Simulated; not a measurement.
Values are calculated unless marked as measured or tabulated.
Mean radius of the outermost occupied orbital (bohr) across the periodic table, ions of charge +3 in their NIST ground configurations, period by period with the f blocks last; some elements are not shown. Level of theory: scalar-relativistic Kohn-Sham, r2SCAN, spin-unpolarised, spherical densities, finite nucleus; meta-GGA in the generalised Kohn-Sham scheme; Fermi nuclear charge, rms radius of each element as measured or else 0.836 A^(1/3) + 0.57 fm (a radial shooting solver on a logarithmic mesh with Libxc functionals).

B 0.325(1s)  C 1.29(2s)  N 1.11(2s)  O 0.978(2s)  F 0.876(2s)  Ne 0.794(2s)
Mg 0.670(2s)  Al 0.621(2s)  Si 1.87(3s)  P 1.68(3s)  S 1.66(3p)  Cl 1.52(3p)  Ar 1.40(3p)
K 1.29(3p)  Ca 1.21(3p)  Sc 1.13(3p)  Ti 1.25(3d)  V 1.17(3d)  Cr 1.10(3d)  Mn 1.04(3d)  Fe 0.986(3d)  Co 0.937(3d)  Ni 0.893(3d)  Cu 0.853(3d)  Zn 0.817(3d)  Ga 0.784(3d)  Ge 1.85(4s)  As 1.75(4s)  Se 1.87(4p)  Br 1.76(4p)  Kr 1.66(4p)
Rb 1.57(4p)  Sr 1.49(4p)  Zr 1.82(4d)  Nb 1.70(4d)  Mo 1.60(4d)  Tc 1.51(4d)  Ru 1.43(4d)  Rh 1.36(4d)  Pd 1.30(4d)  Ag 1.24(4d)  Cd 1.19(4d)  In 1.15(4d)  Sn 2.12(5s)  Sb 2.02(5s)  Te 2.22(5p)  I 2.11(5p)  Xe 2.01(5p)
Cs 1.91(5p)  Ba 1.83(5p)  Lu 1.37(5p)  Hf 1.91(5d)  Ta 1.82(5d)  W 1.74(5d)  Re 1.67(5d)  Os 1.60(5d)  Ir 1.53(5d)  Pt 1.48(5d)  Au 1.43(5d)  Hg 1.38(5d)  Tl 1.33(5d)  Pb 2.08(6s)  Bi 2.01(6s)  Po 2.35(6p)  At 2.25(6p)  Rn 2.15(6p)
Fr 2.07(6p)  Ra 1.99(6p)  Lr 1.48(6p)  Rf 2.73(7s)  Db 2.05(6d)  Sg 1.96(6d)  Bh 1.89(6d)  Hs 2.37(7s)
La 1.76(5p)  Ce 1.71(5p)  Pr 1.68(5p)  Nd 1.64(5p)  Pm 1.61(5p)  Sm 1.58(5p)  Eu 1.55(5p)  Gd 1.52(5p)  Tb 1.50(5p)  Dy 1.47(5p)  Ho 1.45(5p)  Er 1.43(5p)  Tm 1.41(5p)  Yb 1.39(5p)
Ac 1.92(6p)  Th 1.87(6p)  Pa 1.82(6p)  U 1.78(6p)  Np 1.74(6p)  Pu 1.71(6p)  Am 1.68(6p)  Cm 1.65(6p)  Bk 1.62(6p)  Cf 1.59(6p)  Es 1.57(6p)  Fm 1.54(6p)  Md 1.52(6p)  No 1.50(6p)

Run times: 102 timed runs behind this took 0.08 to 7.2 s of wall time each (median 0.16 s), on one thread (processor not recorded).
